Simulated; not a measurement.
Calibrating B3LYP-D4/def2-TZVPP on molecular compounds of Si

The atomisation energy (no zero-point term) in kJ/mol of 8 molecular compounds of Si: x at B3LYP-D4/def2-TZVPP, y at CCSD(T)/CBS estimate. Shapes, held fixed at every level: PBE0-D4/def2-TZVP. Flexible molecules stand in one conformer, not always the lowest. Programs: an electronic-structure code.

```
                             molecule  x (kJ/mol)  y (kJ/mol)
                           Si(OH)(SH)        1666        1681
                          Si(NH2)(SH)        1941        1937
      CH6OSSi2 (SMILES CS[Si]O[SiH3])        3873        3886
             C2H7NSi (SMILES CC[Si]N)        4048        4035
       C2H6ClNSi (SMILES CN(C)[Si]Cl)        4068           ?
Si3N2H8 (SMILES N[Si]N([SiH3])[SiH3])        4283        4274
           C3H8Si (SMILES CC(C)[SiH])        4373        4367
         C2H7NOSi (SMILES CN(C)[Si]O)        4576        4568
```

Task: Fit y = c + s·x to the known rows and predict y for C2H6ClNSi.

Result: 
1. Means of the 7 rows: x = 3537.14, y = 3535.4.
2. Σ(Δx)² = 8756807, Σ(Δx·Δy) = 8712811, so the slope is 8712811/8756807 = 0.99498.
3. Intercept: 3535.4 − (0.99498) × 3537.14 = 16.0. The largest residual of the fit is 16.
4. C2H6ClNSi: 16.0 + 0.99498 × 4068 = 4064 kJ/mol.

CCSD(T)/CBS estimate gives 4057 kJ/mol, so the prediction is off by +7 kJ/mol, within the largest residual. Uncorrected, B3LYP-D4/def2-TZVPP misses C2H6ClNSi by +11 kJ/mol, and the other rows by 10 on average. The line removes about 35 % of this miss. Left out in turn, the other rows are missed by 10 kJ/mol on average, no better than no correction. The CBS estimate extrapolates MP2 from def2-TZVPP and def2-QZVPP and adds CCSD(T) − MP2 in the triple-zeta set, cores frozen.

Wall time of the runs: B3LYP-D4/def2-TZVPP single point (8 runs, 5 to 13 atoms), 1.2 to 8 s each; MP2/def2-QZVPP single point (6 runs, 11 to 13 atoms), 14 to 51 s each; CCSD(T)/def2-TZVPP single point (8 runs, 5 to 13 atoms), 7.5 s to 10 min each; CCSD(T)/def2-QZVPP single point (2 runs, 5 to 6 atoms), 84 s to 9 min each. They ran on 2 to 4 threads of various Arm Neoverse and Intel Xeon processors (where recorded). This isn't a like-for-like benchmark. Some hosts were shared, so the times are rough. The program was a development build.
